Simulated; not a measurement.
Ti3.25+, 18.75 electrons, occupied as [Ar] 3d(up 0.75, down 0) (fractional occupations, a model configuration).

All-electron calculation, non-relativistic Kohn-Sham, SCAN, spin-polarised, spherical densities, point nucleus; meta-GGA in the generalised Kohn-Sham scheme. Program: a radial shooting solver on a logarithmic mesh with Libxc functionals.

Energy parts (eV):
| part | energy |
|---|---|
| total | -23056.112 |
| kinetic | 23037.380 |
| electron-nucleus | -53890.344 |
| Hartree | 8913.157 |
| exchange-correlation | -1116.305 |

Orbitals (lengths in bohr, moments of r in powers of bohr; r(max) is where P^2 peaks):
[
 {"orbital": "1s down", "occ.": "1", "eigenvalue (eV)": "-4895.037", "<r^4>": "0.0001122", "<r^2>": "0.006614", "<r>": "0.07020", "r(max)": "0.04615"},
 {"orbital": "1s up", "occ.": "1", "eigenvalue (eV)": "-4895.027", "<r^4>": "0.0001122", "<r^2>": "0.006614", "<r>": "0.07020", "r(max)": "0.04615"},
 {"orbital": "2s up", "occ.": "1", "eigenvalue (eV)": "-577.7734", "<r^4>": "0.02801", "<r^2>": "0.1261", "<r>": "0.3266", "r(max)": "0.2709"},
 {"orbital": "2s down", "occ.": "1", "eigenvalue (eV)": "-577.3597", "<r^4>": "0.02793", "<r^2>": "0.1260", "<r>": "0.3264", "r(max)": "0.2708"},
 {"orbital": "2p up", "occ.": "3", "eigenvalue (eV)": "-487.7736", "<r^4>": "0.02230", "<r^2>": "0.1041", "<r>": "0.2906", "r(max)": "0.2207"},
 {"orbital": "2p down", "occ.": "3", "eigenvalue (eV)": "-487.4598", "<r^4>": "0.02222", "<r^2>": "0.1039", "<r>": "0.2903", "r(max)": "0.2206"},
 {"orbital": "3s up", "occ.": "1", "eigenvalue (eV)": "-101.4563", "<r^4>": "2.034", "<r^2>": "1.135", "<r>": "0.9949", "r(max)": "0.8692"},
 {"orbital": "3s down", "occ.": "1", "eigenvalue (eV)": "-100.2693", "<r^4>": "2.050", "<r^2>": "1.139", "<r>": "0.9962", "r(max)": "0.8691"},
 {"orbital": "3p up", "occ.": "3", "eigenvalue (eV)": "-76.8478", "<r^4>": "2.768", "<r^2>": "1.287", "<r>": "1.051", "r(max)": "0.8937"},
 {"orbital": "3p down", "occ.": "3", "eigenvalue (eV)": "-75.6968", "<r^4>": "2.780", "<r^2>": "1.290", "<r>": "1.052", "r(max)": "0.8941"},
 {"orbital": "3d up", "occ.": "0.75", "eigenvalue (eV)": "-38.9031", "<r^4>": "6.765", "<r^2>": "1.822", "<r>": "1.219", "r(max)": "0.9131"}
]

The highest occupied level is 3d up at -38.903 eV. Virial ratio -V/T = 2.00081. The spin density at the nucleus is -0.1711 e/bohr^3 (1s 0.0050, 2s -0.3103, 3s 0.1342), a Fermi contact field of -8.97 T. Summed over all electrons, <r^2> = 12.26 bohr^2, which gives a Langevin (diamagnetic) susceptibility term of -9.71 x 10^-6 cm^3/mol. The electron density at the nucleus is 7133 e/bohr^3.

Empty levels of this run are not shown, since the potential may be unsettled where no density lies.

Time and hardware: the calculation behind this took 0.12 s of wall time on one thread (processor not recorded).
